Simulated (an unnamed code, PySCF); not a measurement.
Energy difference R1 + R2 → P1, each structure at its B3LYP-D3(BJ)/def2-TZVP stationary point, reached from a drawn start (curvature not checked).
P1, C6H10, a complex of ethylene with gauche butadiene (SMILES C=C.C=CC=C) (charge 0, multiplicity 1):
```xyz
16

C     -1.3639     0.4561    -1.1078
C     -0.6498     1.4968    -0.6815
C      0.8103     1.5444    -0.5823
C      1.6632     0.9106    -1.3860
C     -0.8266    -1.6763     1.8693
C      0.4233    -1.7544     1.4363
H     -0.8965    -0.4786    -1.3909
H     -2.4431     0.5023    -1.1676
H     -1.1745     2.3885    -0.3506
H      1.2096     2.1707     0.2104
H      1.3196     0.3163    -2.2239
H      2.7326     0.9795    -1.2374
H     -1.2352    -2.3980     2.5669
H     -1.4875    -0.8842     1.5400
H      1.0892    -2.5447     1.7627
H      0.8291    -1.0291     0.7423
```
R1: C4H6, s-trans butadiene (SMILES C=CC=C), charge 0, multiplicity 1.
R2: C2H4 (SMILES C=C), charge 0, multiplicity 1.

P less R. No zero-point or thermal terms. One arrangement of each flexible species, with no search for the lowest. No counterpoise correction.

Correlated levels freeze the cores. CBS: X⁻³ extrapolation of the correlation energy, Hartree–Fock from the larger set.

The values were computed with the unnamed code with Gaussian orbitals; PySCF for the D3/D4 terms. Each number belongs to the level named beside it.

Task: What is the computed reaction energy (B2PLYP-D4/def2-TZVPPD)?

Result: 58 meV

Task: What is the computed reaction energy (B3LYP-D4/def2-TZVPPD)?

Result: 62 meV

Task: What reaction energy does MP2/CBS(aug-cc-pVTZ, aug-cc-pVQZ) + ΔCCSD(T)/aug-cc-pVDZ give?

Result: 45 meV
